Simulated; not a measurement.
Molecular dynamics of AlH6NO3

The input (input.yaml):

```yaml
crystal:
  periodic: [false, false, false]
  atoms:
    - { symbol: Al, position_ang: [-0.082804, -0.412447, 0.327876] }
    - { symbol: O, position_ang: [1.044483, -0.07769, -1.196095] }
    - { symbol: O, position_ang: [0.782343, -0.919114, 1.716523] }
    - { symbol: O, position_ang: [-1.424095, -1.334965, -0.216427] }
    - { symbol: H, position_ang: [0.517155, 0.909136, -1.01281] }
    - { symbol: "N", position_ang: [-0.372763, 1.440858, 0.008777] }
    - { symbol: H, position_ang: [0.803219, -0.482912, -2.040635] }
    - { symbol: H, position_ang: [1.726698, -0.830645, 1.860663] }
    - { symbol: H, position_ang: [-1.675869, -2.170533, 0.184537] }
    - { symbol: H, position_ang: [-1.309998, 1.726601, -0.274402] }
    - { symbol: H, position_ang: [-0.008467, 2.151612, 0.641994] }
basis:
  gaussian: { orbitals: def2-SVP }
hamiltonian:
  xc: b3lyp
  dispersion: d4
md:
  timestep: 0.5
  n_steps: 200
  ensemble: nve
  temperature: 300.0
  initial_velocities: maxwell_boltzmann
  seed: 5301
```

Command:

```bash
$ dft run input.yaml --threads 2 --pin off --max-ram 3072MiB --backend cpu --events-out ev --progress --plain --runs-dir out
```

It starts at the highest image of a converged band, a first-order saddle point between two minima.

Output, in part (step lines, the closing report, with atoms numbered from 0):

```
md step     0: t =     0.00 fs  T =   300.0 K  F+E_penalty+E_count = -14323.33991983 eV  E_kin = 0.349002 eV  conserved = -14322.99091783 eV  (25 SCF iters)
[... lines left out ...]
Total energy: -14323.53024479 eV, -526.3800276586 hartree
Atom 0 at     0.070363    -0.408718     0.056007 Å, force     2.541453    -2.008643    -1.681298 eV/Å
Atom 1 at     1.274686    -0.522306    -1.270221 Å, force    -2.302257     0.758168     0.771700 eV/Å
Atom 2 at     0.673562    -0.591479     1.649878 Å, force    -0.435895     0.557374     0.375468 eV/Å
Atom 3 at    -1.528890    -1.062209    -0.118092 Å, force     0.070774     0.238581    -1.323894 eV/Å
Atom 4 at    -0.604187     2.052154    -0.306499 Å, force     0.603416     1.001621    -0.229619 eV/Å
Atom 5 at    -0.624550     1.289930     0.339770 Å, force     1.072409     1.575504    -0.418084 eV/Å
Atom 6 at     2.118128    -0.926766    -1.169640 Å, force     0.939851    -0.491248     0.187307 eV/Å
Atom 7 at     1.335005    -1.179692     1.969961 Å, force     0.670646    -0.623985     0.335550 eV/Å
Atom 8 at    -1.809184    -1.478138     0.674920 Å, force    -0.614293    -0.885810     1.071035 eV/Å
Atom 9 at    -1.520039     0.903913     0.250097 Å, force    -2.452044    -0.710745     0.467472 eV/Å
Atom 10 at    -0.331990     1.456765     1.291842 Å, force    -0.094059     0.589182     0.444363 eV/Å
Dipole moment:    -0.020322     0.582411     0.501814 e Å
```

The steps, from the saved trajectory:

```tsv
time (fs)	T (K)	potential energy less start (eV)	conserved less start (meV/atom)
0.0	300	0.000	0.00
3.0	196	0.124	0.20
6.0	136	0.194	0.23
9.0	182	0.138	0.06
12.0	161	0.164	0.16
15.0	163	0.162	0.26
18.0	337	-0.041	0.10
21.0	444	-0.166	0.13
24.0	565	-0.308	0.02
27.0	483	-0.210	0.26
30.0	671	-0.432	-0.07
33.0	750	-0.525	-0.11
36.0	590	-0.335	0.27
39.0	653	-0.411	-0.09
42.0	580	-0.326	-0.01
45.0	484	-0.211	0.25
48.0	601	-0.349	0.01
51.0	614	-0.364	0.10
54.0	595	-0.341	0.13
57.0	527	-0.262	0.16
60.0	470	-0.195	0.19
63.0	518	-0.254	0.01
66.0	418	-0.134	0.26
69.0	487	-0.217	0.11
72.0	621	-0.375	-0.08
75.0	546	-0.283	0.22
78.0	599	-0.348	0.03
81.0	614	-0.365	-0.04
84.0	566	-0.307	0.15
87.0	642	-0.398	0.02
90.0	654	-0.412	0.02
93.0	648	-0.404	0.01
96.0	528	-0.264	0.10
99.0	485	-0.214	0.05
```

All steps were run. The conserved energy stayed within 0.32 meV per atom of its start (net change 0.11 meV per atom), so the integration is sound. The kinetic energy rose, since the run started high on the potential surface and went downhill. A run of 0.1 ps of so small a system gives no equilibrium averages. The orbitals stay closed-shell, which can raise the energy where a bond breaks towards radicals; this wasn't checked here.

Between its relaxed ends the band would form O2–H5 and break H5–N6. These pairs go: O2–H5 1.13 → 3.33 Å, H5–N6 1.46 → 1.00 Å. In the last frame they stand as before the step (other bonds may differ from the relaxed reactants and products). It ends as one piece, AlH6NO3. Pairs count as bonded within 1.25 times the sum of covalent radii (0.12 Å more for H–H).

Last frame:

```xyz
11
Properties=species:S:1:pos:R:3
Al 0.070 -0.409 0.056
O 1.275 -0.522 -1.270
O 0.674 -0.592 1.650
O -1.529 -1.062 -0.118
H -0.604 2.052 -0.306
N -0.625 1.290 0.340
H 2.118 -0.927 -1.170
H 1.335 -1.180 1.970
H -1.809 -1.478 0.675
H -1.520 0.904 0.250
H -0.332 1.457 1.292
```

Run time: 7.2 min on 2 threads of Arm Neoverse V2, on a shared host, peak memory 0.21 GiB.
